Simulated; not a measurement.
Reactions of C₈H₁₆O, SMILES `CCCCCCCC=O`.

Gas-phase electronic energies from the program, PBE0-D4/def2-TZVP geometries. CBS: MP2 limit from def2 TZ/QZ plus the TZ coupled-cluster correction, frozen cores. This one scheme is used for every species. For Br outer-core shells are correlated without core-valence functions, which leaves a few kJ/mol of doubt a bond. Scalar relativity is left out up to krypton. Each species was taken in one conformer, which may not be the lowest.

| reaction | CCSD/CBS(def2) (kJ/mol) | CCSD(T)/CBS(def2) (kJ/mol) |
| --- | --- | --- |
| `CCCCCCCC=O` + SiH₄ → `O=CC[SiH3]` + `CCCCCC` | -32 | -32 |
| `CCCCCCCC=O` + `CCCCO` → `CCCCCCCO` + `CCCCC=O` | 2 | 1 |
| `CCCCCCCC=O` + H₂S → `CCCCS` + `CCCC=O` | 4 | 4 |
| `CCCCCCCC=O` + H₂O → `O=CCO` + `CCCCCC` | 48 | 48 |
| `CCCCCCCC=O` + H₂ → `CCCCCCC` + `C=O` | -31 | -26 |
| `CCCCCCCC=O` + HBr → `O=CCCBr` + `CCCCC` | 15 | 15 |
| `CCCCCCCC=O` + `NCF` → `O=CNCF` + `CCCCCCC` | -42 | -43 |
| `CCCCCCCC=O` + ethanol → `CCOC=O` + `CCCCCCC` | -56 | -58 |
| `CCCCCCCC=O` + `OCF` → `CCCOCF` + `CCCCC=O` | 32 | 32 |
| `CCCCCCCC=O` + `CCC#N` → `CCCCCCCC#N` + `CCC=O` | -3 | -2 |

Largest T1 diagnostic: 0.015, for `C=O`.

Wall-clock times of runs on species here: PBE0-D4/def2-TZVP vibrational analysis (16 runs), 0.15 s to 4.7 min each. They ran on 2 to 4 threads of various AMD EPYC and Arm Neoverse processors (where recorded). Some shared hosts; development build.
